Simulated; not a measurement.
The numbers below are computed, except where a source is named.
Ionisation ladder of iodine, from I to I12+. Each ion is in the ground configuration listed by NIST, and IE = E(next ion) - E(this ion). Level of theory: scalar-relativistic Kohn-Sham, BLYP, spin-unpolarised, spherical densities, finite nucleus; Fermi nuclear charge, rms radius 4.75 fm (a radial shooting solver on a logarithmic mesh with Libxc functionals).

species,configuration,"IE, Delta-SCF (eV)",-e(HOMO) (eV),HOMO,"IE, NIST (eV)",kind,error (eV)
I,[Kr] 4d10 5s2 5p5,10.959,6.914,5p,10.451,exp.,+0.508
I+,[Kr] 4d10 5s2 5p4,19.692,15.182,5p,19.131,exp.,+0.561
I2+,[Kr] 4d10 5s2 5p3,29.222,24.346,5p,29.57,exp.,-0.348
I3+,[Kr] 4d10 5s2 5p2,39.403,34.223,5p,40.36,exp.,-0.954
I4+,[Kr] 4d10 5s2 5p1,50.135,44.696,5p,51.52,exp.,-1.385
I5+,[Kr] 4d10 5s2,75.500,69.138,5s,74.4,semi-emp.,+1.100
I6+,[Kr] 4d10 5s1,88.562,81.963,5s,87.6,semi-emp.,+0.952
I7+,[Kr] 4d10,151.17,139.59,4d,150.8,exp.,+0.4
I8+,[Kr] 4d9,175.00,162.99,4d,171,theory,+4.0
I9+,[Kr] 4d8,199.66,187.24,4d,197,theory,+2.7
I10+,[Kr] 4d7,225.12,212.32,4d,221,theory,+4.2
I11+,[Kr] 4d6,251.34,238.17,4d,247,theory,+4.3
I12+,[Kr] 4d5,278.30,264.77,4d,279,theory,-0.7

Reference values: NIST Atomic Spectra Database (exp. = measured, semi-emp. = semi-empirical, theory = theoretical value adopted there). Errors are taken from the NIST values before rounding. The ionisation energy per charge of the ion left behind rises most, in proportion, at I7+ ([Kr] 4d10), from 12.652 to 18.897 eV. Against the entries that are not theoretical the mean signed error is +0.5 % and the largest +4.9 %. Spin polarisation and multiplet splitting are left out, so open shells lie too high by an amount that depends on their filling. Spin-orbit splitting is averaged out at the scalar-relativistic level.

Beside tabulated values, note that spin-unpolarised runs miss the spin-polarisation part of the exchange energy of open shells.

Timing: 14 timed runs behind this needed 0.09 to 2.7 s of wall time each (median 0.1 s), on one thread (processor not recorded).
